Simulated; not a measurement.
CF₂I, charge +1, singlet, at a GFN2-xTB geometry (a state made from the parent by changing its charge) (all electrons, no relativity).

The input:
Input:
```yaml
crystal:
  periodic: [false, false, false]
  atoms:
    - {symbol: F, position_ang: [-1.93329424, -1.01662280, -0.00233973]}
    - {symbol: C, position_ang: [-1.22830140, 0.02741489, -0.00872075]}
    - {symbol: F, position_ang: [-1.88585171, 1.10186364, -0.02477562]}
    - {symbol: I, position_ang: [0.78758721, -0.01757843, 0.00559175]}
basis:
  gaussian:
    orbitals: STO-3G
hamiltonian:
  xc: r2scan
total_charge: 1
```

### Question
Estimate the total energy that R2SCAN/STO-3G returns for this input.

### Answer
-7087.1239 Eh

### Question
What number of basis functions does R2SCAN/STO-3G give?

### Answer
42
